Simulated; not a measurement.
Results of a calculation; reference values are marked as such.
Tl+, 80 electrons, occupied as [Kr] 4d10 4f14 5s2 5p4 5d10 6s2 5f2 (not the ground configuration).

Level of theory: Dirac Kohn-Sham, LDA (Slater exchange, Perdew-Wang correlation), spin-unpolarised, spherical densities, finite nucleus; open shells fill j = l - 1/2 first; Fermi nuclear charge, rms radius 5.4759 fm (a radial shooting solver on a logarithmic mesh with Libxc functionals).

Energy parts (eV):
part                       energy
total                  -551463.53
kinetic                 638291.91
electron-nucleus      -1390853.07
Hartree                 211146.36
exchange-correlation    -10048.73

Orbitals (lengths in bohr, moments of r in powers of bohr):
orbital  occ.  eigenvalue (eV)      <r>
1s1/2       2        -85400.04  0.01633
2s1/2       2        -15222.45  0.06812
2p1/2       2        -14624.10  0.05591
2p3/2       4        -12560.70  0.06470
3s1/2       2        -3657.582   0.1772
3p1/2       2        -3385.631   0.1675
3p3/2       4        -2927.011   0.1836
3d3/2       4        -2474.227   0.1595
3d5/2       6        -2376.185   0.1644
4s1/2       2        -840.6907   0.3918
4p1/2       2        -723.2797   0.3932
4p3/2       4        -611.4841   0.4277
4d3/2       4        -418.8432   0.4333
4d5/2       6        -397.9671   0.4444
5s1/2       2        -160.9728   0.8690
4f5/2       6        -148.8899   0.4630
4f7/2       8        -144.2674   0.4694
5p1/2       2        -120.8143   0.9270
5p3/2       2         -99.5362    1.015
5d3/2       4         -43.1879    1.254
5d5/2       6         -40.5525    1.293
6s1/2       2         -28.2547    2.108
6p1/2       0         -19.0161    2.457
6p3/2       0         -16.3507    2.706
7s1/2       0          -7.7949    4.980
5f5/2       2          -3.1294    5.724
5f7/2       0          -3.1184    5.759

The highest occupied level is 5f5/2 at -3.129 eV. The configuration is held as typed, so some empty levels lie below it. The density falls to 0.001 e/bohr^3 at r = 5.14 bohr. Summed over all electrons, <r^2> = 120.7 bohr^2, which gives a Langevin (diamagnetic) susceptibility term of -95.6 x 10^-6 cm^3/mol. The electron density at the nucleus is 2.513e+06 e/bohr^3.

Timing: the calculation behind this took 0.17 s (wall time) on one thread (processor not recorded).
